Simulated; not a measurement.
```yaml
crystal:
  periodic: [false, false, false]
  atoms:
    - {symbol: C, position_ang: [-1.847209, 0.461570, 0.921379]}
    - {symbol: C, position_ang: [-0.724798, 0.101760, 0.309556]}
    - {symbol: C, position_ang: [-0.579970, -1.108006, -0.550149]}
    - {symbol: O, position_ang: [0.390334, 0.870724, 0.457607]}
    - {symbol: Si, position_ang: [1.909635, 0.695656, -0.157672]}
    - {symbol: H, position_ang: [-2.740540, -0.136894, 0.814560]}
    - {symbol: H, position_ang: [-1.885040, 1.353340, 1.532640]}
    - {symbol: H, position_ang: [-1.519649, -1.654913, -0.608493]}
    - {symbol: H, position_ang: [-0.279226, -0.831665, -1.565982]}
    - {symbol: H, position_ang: [0.185652, -1.781361, -0.151257]}
    - {symbol: H, position_ang: [2.535878, -0.577533, 0.287562]}
    - {symbol: H, position_ang: [2.671955, 1.848497, 0.369430]}
    - {symbol: H, position_ang: [1.903179, 0.724125, -1.644481]}
basis:
  gaussian: {orbitals: STO-3G}
magnetization: {spin_polarized: true, initial_magnetization: 2}
hamiltonian: {xc: {name: B3LYP-D3}, dispersion: d4}
output: {forces: true}
```

```sh
$ dft run in.yaml --threads 4 --pin off --events-out ev --progress --plain --max-ram 10444MiB
```

Output, abridged:

```
Error: YAML parse error: error: line 20 column 19: hamiltonian.xc: no functional is named "B3LYP-D3"; the names, which are not case-sensitive, are SVWN5, SPW92, PBE, PBE0, PBEsol, revPBE, revPBE0, RPBE, rPW86-PBE, HSE06, wPBEh, LC-wPBE, HISS, HF, BLYP, B3LYP, B3LYP5, BHLYP, CAM-B3LYP, r2SCAN, r2SCANh, r2SCAN0, r2SCAN50, B97, wB97, wB97X, wB97X-V, B97M-V, wB97M-V, B2PLYP, B2GP-PLYP, PBE0-DH, PBE-QIDH
18 |   gaussian: {orbitals: STO-3G}
19 | magnetization: {spin_polarized: true, initial_magnetization: 2}
20 | hamiltonian: {xc: {name: B3LYP-D3}, dispersion: d4}
21 | output: {forces: true}
```

(1) What is wrong with this run?

## Answers

(1) The method's name isn't one that the program takes here. The program refused the input.

HSE06 is defined as in plane-wave codes.
